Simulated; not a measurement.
The numbers below are computed, except where a source is named.
Kinetic energies: the exact non-interacting value of the Kohn-Sham orbitals and orbital-free approximations, in hartree. Species: Og [Rn] 5f14 6d10 7s2 7p6; Rb+ [Kr]; Cr [Ar] 3d5 4s1; Cm3+ [Rn] 5f7. Level of theory: non-relativistic Kohn-Sham, PBE, spin-polarised, spherical densities, point nucleus (a radial shooting solver on a logarithmic mesh with Libxc functionals). Every spin shell is full or empty, so the densities are truly spherical. Functionals are evaluated on that one density, not self-consistently.

functional           Og      Rb+       Cr     Cm3+
exact           46322.7  2937.97  1043.36  28390.5
Thomas-Fermi      44434   2767.2   973.42    27159
von Weizsacker    14386   1349.4   557.37   9452.7
TF + vW           58819   4116.6   1530.8    36612
TF + vW/9         46032   2917.2   1035.4    28209
TF + vW/5         47311   3037.1   1084.9    29050
LC94              46336   2939.5   1043.2    28403
APBEK             46340   2941.7   1044.3    28408
revAPBEK          46392   2947.9   1047.2    28443
Perdew 92         46035   2917.5   1035.5    28211
Thakkar           45910   2923.9   1039.4    28160
Pearson           45979   2907.5   1029.2    28172
LKT               52693   3571.4   1313.1    32614
PG1               51268   3438.2   1258.7    31677
DePristo-Kress    46223   2936.1   1042.5    28337
Ernzerhof         46111   2927.0   1040.2    28263

Time and hardware: 4 timed runs behind this needed 0.15 to 0.35 s of wall time each, on one thread (processor not recorded).
